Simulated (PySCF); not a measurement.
These are PBE0-D4/def2-TZVP // PBE0-D4/def2-SVP (PySCF) values and carry that method's errors. Isolated molecules, 0 K electronic values unless said otherwise. Delta-SCF ions had no search for a lower state. 

Reference species: [In(H)3(NH3)] (neutral, multiplicity 1).

| Item | Result |
|---|---|
| S1 oscillator strength | 0.003 |
| vertical ionisation energy (Delta-SCF) | 9.50 eV |
| HOMO | -7.28 eV |
| HOMO–LUMO gap | 6.72 eV |

Changed species: [In(H)3(CH3CN)] (adduct with CH3CN; the reference has adduct with NH3).

Question: Give the shifts of the S1 oscillator strength, vertical ionisation energy (Delta-SCF), HOMO and HOMO–LUMO gap.

Answer: the S1 oscillator strength is nearly the same; the vertical ionisation energy (Delta-SCF) falls by 0.23 eV, to 9.27 eV; the HOMO goes up by 0.16 eV, to -7.12 eV; the HOMO–LUMO gap goes up by 0.05 eV, to 6.77 eV.
